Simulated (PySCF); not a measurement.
WCpMe(CO)3, C9H8O3W (singlet state).
Bonds: W1–C2, W1–C3, W1–C4, W1–C5, W1–C6, W1–C12, W1–C16, W1–C18, W1–C20, C2–C3, C2–C6, C3–C4, C4–C5, C5–C6, C16–O17, C18–O19, C20–O21. Hydrogens: H7 on C2; H8 on C3; H9 on C4; H10 on C5; H11 on C6; H13, H14, H15 on C12.

Method: PBE0-D3(BJ)/def2-SVP geometry optimisation, gas phase, def2 core potentials past Kr (PySCF); density fitting, grid level 1; the optimiser is geomeTRIC in internal coordinates, started from a GFN2-xTB structure with every atom displaced at random (about 0.03 Å).

Step 10: E = -17403.0327 eV
```
atom  x, y, z in Å  |  force x, y, z in eV/Å
W1     -0.3403    0.0127   -0.3741    0.035  -0.021   0.021
C2     -1.2385    0.5736    1.7124    0.012   0.010   0.004
C3      0.0579    1.1605    1.6821    0.013  -0.002  -0.011
C4      1.0065    0.1096    1.6015    0.016  -0.001   0.014
C5      0.3098   -1.1313    1.5815   -0.001  -0.003  -0.006
C6     -1.0849   -0.8466    1.6602   -0.007   0.002   0.005
H7     -2.1798    1.1139    1.7999   -0.003   0.002  -0.004
H8      0.2842    2.2248    1.7217   -0.007   0.003  -0.002
H9      2.0871    0.2335    1.5476   -0.016  -0.009   0.001
H10     0.7654   -2.1194    1.5420   -0.006  -0.004   0.007
H11    -1.8864   -1.5818    1.7065   -0.004   0.004  -0.001
C12     1.7615    0.0245   -1.3191    0.014   0.007  -0.005
H13     1.7721   -0.0048   -2.4162   -0.002   0.002   0.002
H14     2.3050   -0.8587   -0.9512   -0.007   0.001   0.003
H15     2.2982    0.9299   -0.9991   -0.005   0.001  -0.001
C16    -0.2222    1.6074   -1.5646   -0.030  -0.003  -0.006
O17    -0.1101    2.5555   -2.2054    0.006   0.002  -0.001
C18    -2.1646    0.0276   -1.1821   -0.010   0.000  -0.009
O19    -3.2246    0.0362   -1.6315    0.010  -0.006   0.009
C20    -0.2397   -1.5552   -1.5933   -0.013   0.010  -0.022
O21    -0.1434   -2.4960   -2.2482    0.005   0.005   0.004
```

Step 11: E = -17403.0329 eV
```
atom  x, y, z in Å  |  force x, y, z in eV/Å
W1     -0.3407    0.0143   -0.3738    0.054  -0.052   0.006
C2     -1.2339    0.5780    1.7114   -0.005   0.005   0.010
C3      0.0658    1.1578    1.6815    0.002   0.007  -0.004
C4      1.0088    0.1013    1.6033   -0.018   0.001   0.011
C5      0.3048   -1.1354    1.5826    0.004  -0.002   0.001
C6     -1.0881   -0.8431    1.6598   -0.013   0.012   0.008
H7     -2.1728    1.1221    1.7994   -0.001   0.009  -0.004
H8      0.2960    2.2213    1.7222    0.002  -0.003  -0.004
H9      2.0895    0.2196    1.5534    0.007  -0.010  -0.009
H10     0.7537   -2.1266    1.5465    0.000  -0.001  -0.002
H11    -1.8940   -1.5736    1.7069    0.000   0.003  -0.004
C12     1.7608    0.0319   -1.3193    0.015   0.002  -0.008
H13     1.7718    0.0001   -2.4163   -0.004   0.005   0.004
H14     2.3075   -0.8488   -0.9502   -0.007  -0.001   0.005
H15     2.2952    0.9392   -1.0011   -0.006   0.006   0.002
C16    -0.2291    1.6077   -1.5671   -0.023   0.001  -0.001
O17    -0.1204    2.5543   -2.2109    0.003  -0.001   0.001
C18    -2.1642    0.0209   -1.1839    0.000   0.007   0.004
O19    -3.2235    0.0242   -1.6349    0.001  -0.007   0.005
C20    -0.2355   -1.5543   -1.5920   -0.018   0.013  -0.029
O21    -0.1383   -2.4948   -2.2472    0.008   0.005   0.009
```

Step 12: E = -17403.0331 eV
```
atom  x, y, z in Å  |  force x, y, z in eV/Å
W1     -0.3404    0.0151   -0.3735    0.064  -0.080  -0.003
C2     -1.2281    0.5849    1.7099   -0.011  -0.004   0.013
C3      0.0765    1.1541    1.6799   -0.011   0.013   0.005
C4      1.0112    0.0896    1.6057   -0.046   0.008   0.006
C5      0.2973   -1.1411    1.5850   -0.002   0.004   0.013
C6     -1.0931   -0.8374    1.6600   -0.020   0.016   0.010
H7     -2.1634    1.1355    1.7969    0.003   0.013  -0.003
H8      0.3128    2.2164    1.7206    0.015  -0.007  -0.004
H9      2.0925    0.1989    1.5592    0.027  -0.007  -0.017
H10     0.7371   -2.1366    1.5534    0.004   0.003  -0.010
H11    -1.9051   -1.5610    1.7075    0.001  -0.001  -0.006
C12     1.7606    0.0420   -1.3188    0.012   0.000  -0.008
H13     1.7720    0.0077   -2.4158   -0.004   0.007   0.003
H14     2.3112   -0.8351   -0.9474   -0.004  -0.003   0.003
H15     2.2899    0.9527   -1.0023   -0.004   0.007   0.003
C16    -0.2382    1.6060   -1.5700   -0.012   0.010   0.003
O17    -0.1342    2.5505   -2.2176   -0.001   0.002  -0.002
C18    -2.1633    0.0107   -1.1836    0.002   0.007   0.014
O19    -3.2224    0.0055   -1.6347   -0.010  -0.003  -0.003
C20    -0.2299   -1.5517   -1.5936   -0.011   0.010  -0.027
O21    -0.1297   -2.4908   -2.2503    0.006   0.005   0.009
```

Q: Estimate the geometry and energy of step 13. (The exact step hangs on the optimiser's Hessian estimate; all steps are aligned on step 12, rigid shifts and turns removed.)

A: E = -17403.0334 eV, largest force 0.096 eV/Å
```
atom  x, y, z in Å  |  force x, y, z in eV/Å
W1     -0.3390    0.0142   -0.3729    0.046  -0.078  -0.033
C2     -1.2207    0.5944    1.7084   -0.019  -0.003   0.009
C3      0.0902    1.1496    1.6775   -0.030   0.016   0.012
C4      1.0132    0.0741    1.6084   -0.052   0.008  -0.002
C5      0.2860   -1.1483    1.5893   -0.007   0.003   0.024
C6     -1.1011   -0.8294    1.6612   -0.013   0.023   0.007
H7     -2.1504    1.1548    1.7930    0.007   0.014   0.000
H8      0.3362    2.2096    1.7166    0.024  -0.010  -0.004
H9      2.0956    0.1708    1.5639    0.035  -0.005  -0.020
H10     0.7142   -2.1490    1.5628    0.008   0.005  -0.017
H11    -1.9212   -1.5438    1.7086    0.004  -0.003  -0.005
C12     1.7619    0.0551   -1.3178   -0.001   0.000   0.000
H13     1.7742    0.0185   -2.4146   -0.002   0.006   0.000
H14     2.3180   -0.8171   -0.9434    0.001  -0.004  -0.001
H15     2.2827    0.9712   -1.0024    0.000   0.005   0.005
C16    -0.2499    1.6028   -1.5740    0.001   0.011   0.014
O17    -0.1526    2.5449   -2.2261   -0.007  -0.001   0.001
C18    -2.1629   -0.0039   -1.1810    0.008   0.003   0.025
O19    -3.2227   -0.0202   -1.6302   -0.011   0.004  -0.006
C20    -0.2217   -1.5482   -1.5984    0.006   0.006  -0.009
O21    -0.1164   -2.4843   -2.2584    0.000   0.000   0.001
```

The energy changes by -0.0003 eV. The first-order estimate −F·Δx gives -0.0010 eV and the mean of the old and new forces, exact on a quadratic surface, -0.0007 eV. The step makes an angle of 85° with the force vector and moves no atom by more than 0.029 Å.

What follows is the cost of the whole optimisation. The run took 7.3 min wall, 17 min CPU on an Intel Xeon Platinum 8488C with 2 threads (shared host), and the process peaked at 1.5 GiB of memory.
